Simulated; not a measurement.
**Nudged elastic band run: B₉HN₉Cl**

The input (input.yaml):

```yaml
crystal:
  lattice:
    - [7.53, 0.0, 0.0]
    - [-3.765, 6.521171, 0.0]
    - [0.0, 0.0, 13.0]
  atoms:
    - { symbol: B, position: [-0.00636205, 0.0005341, 0.07609871] }
    - { symbol: "N", position: [0.21593285, 0.11173807, 0.07579212] }
    - { symbol: B, position: [-0.00735365, 0.33343635, 0.07647676] }
    - { symbol: "N", position: [0.21590967, 0.4450839, 0.0792896] }
    - { symbol: B, position: [-0.00636384, 0.66734099, 0.07609527] }
    - { symbol: "N", position: [0.21593401, 0.77843683, 0.07576488] }
    - { symbol: B, position: [0.32714707, 0.00069662, 0.075814] }
    - { symbol: "N", position: [0.54923925, 0.11173896, 0.07571854] }
    - { symbol: B, position: [0.32753322, 0.33344048, 0.07645711] }
    - { symbol: "N", position: [0.54923837, 0.44504345, 0.07577605] }
    - { symbol: B, position: [0.32754391, 0.66834085, 0.07638824] }
    - { symbol: "N", position: [0.54924389, 0.77843774, 0.0757366] }
    - { symbol: B, position: [0.66028342, 0.00069182, 0.07581592] }
    - { symbol: "N", position: [0.88254294, 0.11173615, 0.07581764] }
    - { symbol: B, position: [0.66028067, 0.33383141, 0.07583635] }
    - { symbol: "N", position: [0.88254431, 0.44504298, 0.07582959] }
    - { symbol: B, position: [0.66043808, 0.66733708, 0.07607041] }
    - { symbol: "N", position: [0.88257149, 0.77840469, 0.07608066] }
    - { symbol: Cl, position: [0.21847094, 0.44935013, 0.34202796] }
    - { symbol: H, position: [0.21695396, 0.4465725, 0.2417294] }
basis:
  ecutwfc: 420.0
kpoints:
  mp_grid: { grid: [2, 2, 1] }
hamiltonian:
  xc: pbe
  dispersion: d3bj
scf:
  occupations: { method: fermi_dirac, width: 0.05 }
  lower_state_search: "off"
neb:
  images: 5
  f_tol: 0.05
  initial_path: idpp
  max_iterations: 51
  final_atoms:
    - { symbol: B, position: [-0.00638325, 0.00069182, 0.07581592] }
    - { symbol: "N", position: [0.21587627, 0.11173615, 0.07581764] }
    - { symbol: B, position: [-0.006386, 0.33383141, 0.07583635] }
    - { symbol: "N", position: [0.21587764, 0.44504298, 0.07582959] }
    - { symbol: B, position: [-0.00622859, 0.66733708, 0.07607041] }
    - { symbol: "N", position: [0.21590482, 0.77840469, 0.07608066] }
    - { symbol: B, position: [0.32697128, 0.0005341, 0.07609871] }
    - { symbol: "N", position: [0.54926618, 0.11173807, 0.07579212] }
    - { symbol: B, position: [0.32597968, 0.33343635, 0.07647676] }
    - { symbol: "N", position: [0.549243, 0.4450839, 0.0792896] }
    - { symbol: B, position: [0.32696949, 0.66734099, 0.07609527] }
    - { symbol: "N", position: [0.54926734, 0.77843683, 0.07576488] }
    - { symbol: B, position: [0.6604804, 0.00069662, 0.075814] }
    - { symbol: "N", position: [0.88257258, 0.11173896, 0.07571854] }
    - { symbol: B, position: [0.66086655, 0.33344048, 0.07645711] }
    - { symbol: "N", position: [0.8825717, 0.44504345, 0.07577605] }
    - { symbol: B, position: [0.66087724, 0.66834085, 0.07638824] }
    - { symbol: "N", position: [0.88257722, 0.77843774, 0.0757366] }
    - { symbol: Cl, position: [0.55180427, 0.44935013, 0.34202796] }
    - { symbol: H, position: [0.55028729, 0.4465725, 0.2417294] }
  order_check: true
```

Run as:

```bash
$ dft run input.yaml --threads 1 --pin off --max-ram 3072MiB --backend cpu --events-out ev --progress --plain --runs-dir out
```

Output, in part (warnings, iteration lines):

```
NEB end point (image 0): max|allowed force component| = 2.546e-2 eV/Å (the criterion of neb.relax_end_points is 1.000e-2)
NEB end point (image 6): max|allowed force component| = 2.546e-2 eV/Å (the criterion of neb.relax_end_points is 1.000e-2)
NEB iter   1: max|band force component| = 8.657e-1 eV/Å  barrier→ = 0.0857 eV  barrier← = 0.0857 eV  Δτ_max = 0.2000 Å  (49 SCF iters)
NEB iter   2: max|band force component| = 5.623e-1 eV/Å  barrier→ = 0.0687 eV  barrier← = 0.0687 eV  Δτ_max = 0.1376 Å  (35 SCF iters)
NEB iter   3: max|band force component| = 1.907e-1 eV/Å  barrier→ = 0.0503 eV  barrier← = 0.0503 eV  CI = image 3  Δτ_max = 0.0958 Å  (33 SCF iters)
NEB iter   4: max|band force component| = 1.069e-1 eV/Å  barrier→ = 0.0490 eV  barrier← = 0.0490 eV  CI = image 3  Δτ_max = 0.1616 Å  (32 SCF iters)
NEB iter   5: max|band force component| = 6.745e-2 eV/Å  barrier→ = 0.0474 eV  barrier← = 0.0474 eV  CI = image 3  Δτ_max = 0.1339 Å  (31 SCF iters)
NEB iter   6: max|band force component| = 6.180e-2 eV/Å  barrier→ = 0.0467 eV  barrier← = 0.0467 eV  CI = image 3  Δτ_max = 0.1516 Å  (29 SCF iters)
NEB iter   7: max|band force component| = 2.392e-2 eV/Å  barrier→ = 0.0460 eV  barrier← = 0.0460 eV  CI = image 3  CI's point: of a kind that is not told: the force calls were inconclusive, a negative curvature could not be distinguished from the path's own, the only one lies far off the path, or fixed occupations may fill a level only in part  Δτ_max = 0.0000 Å  (293 SCF iters)
```

The forces met the threshold. By the program's own check the climbing image is of a kind that is not told: the force calls were inconclusive, a negative curvature could not be distinguished from the path's own, the only one lies far off the path, or fixed occupations may fill a level only in part (lowest curvatures found: -0.18 and 0.03 eV/Å²). Limits of this set-up: slab without dipole correction.

Final band:

```tsv
image	path coordinate (Å)	energy (eV)
0	0.00	0.000
1	0.67	0.004
2	1.35	0.020
3	2.02	0.046
4	2.69	0.019
5	3.37	0.004
6	4.04	0.000
```

Run time: 6.8 min on 1 thread of AMD EPYC 7R43 64-Core Processor (Zen 3), on a shared host, peak memory 1.1 GiB.
